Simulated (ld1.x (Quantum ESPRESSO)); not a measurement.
## Reading a pseudo-wave (mendelevium)

Columns: radius, all-electron u(r) and pseudo u(r) of the 6p shell (level -25.43 eV) of mendelevium in the configuration [Xe] 4f14 5d10 5f13 6s2 6p6 6d0.5 7s1.5 7p0; PBE, scalar-relativistic, RRKJ scheme, ld1.x (Quantum ESPRESSO) 7.5.

```json
{"r (bohr)": "0.140", "all-electron": "-0.0567", "pseudo": "0.0031"}
{"r (bohr)": "0.280", "all-electron": "0.2440", "pseudo": "0.0198"}
{"r (bohr)": "0.420", "all-electron": "-0.3386", "pseudo": "0.0681"}
{"r (bohr)": "0.560", "all-electron": "-0.4574", "pseudo": "0.1644"}
{"r (bohr)": "0.700", "all-electron": "-0.1414", "pseudo": "0.3117"}
{"r (bohr)": "0.840", "all-electron": "0.2717", "pseudo": "0.4935"}
{"r (bohr)": "0.980", "all-electron": "0.6038", "pseudo": "0.6772"}
{"r (bohr)": "1.120", "all-electron": "0.8125", "pseudo": "0.8266"}
{"r (bohr)": "1.260", "all-electron": "0.9122", "pseudo": "0.9154"}
{"r (bohr)": "1.400", "all-electron": "0.9324", "pseudo": "0.9371"}
{"r (bohr)": "1.540", "all-electron": "0.9007", "pseudo": "0.9041"}
{"r (bohr)": "1.680", "all-electron": "0.8385", "pseudo": "0.8391"}
{"r (bohr)": "1.820", "all-electron": "0.7609", "pseudo": "0.7609"}
{"r (bohr)": "1.960", "all-electron": "0.6780", "pseudo": "0.6780"}
{"r (bohr)": "2.100", "all-electron": "0.5961", "pseudo": "0.5961"}
{"r (bohr)": "2.240", "all-electron": "0.5187", "pseudo": "0.5187"}
{"r (bohr)": "2.380", "all-electron": "0.4478", "pseudo": "0.4478"}
{"r (bohr)": "2.520", "all-electron": "0.3843", "pseudo": "0.3843"}
{"r (bohr)": "2.660", "all-electron": "0.3282", "pseudo": "0.3282"}
{"r (bohr)": "2.800", "all-electron": "0.2792", "pseudo": "0.2792"}
{"r (bohr)": "2.940", "all-electron": "0.2368", "pseudo": "0.2368"}
{"r (bohr)": "3.080", "all-electron": "0.2003", "pseudo": "0.2003"}
{"r (bohr)": "3.220", "all-electron": "0.1691", "pseudo": "0.1691"}
{"r (bohr)": "3.360", "all-electron": "0.1425", "pseudo": "0.1425"}
{"r (bohr)": "3.500", "all-electron": "0.1199", "pseudo": "0.1199"}
{"r (bohr)": "3.640", "all-electron": "0.1008", "pseudo": "0.1008"}
```

(1) How many radial nodes do the two functions have?

(2) At about which radius was the pseudo-wave matched?

(3) Is the pseudo-wave norm-conserving?

Answers

(1) The all-electron 6p function has n − l − 1 = 4 (the table is too coarse to show those close to the nucleus); the pseudo-wave has 0, since the states of the same l below it are removed with the core.

(2) 1.80 bohr, where the columns begin to agree (steps of 0.14 bohr).

(3) Yes: the RRKJ scheme keeps the norm inside the radius equal to the all-electron one, which fixes the energy derivative of the logarithmic derivative at the level.

The calculation behind this took 4.6 s (wall time) on one thread (processor not recorded).
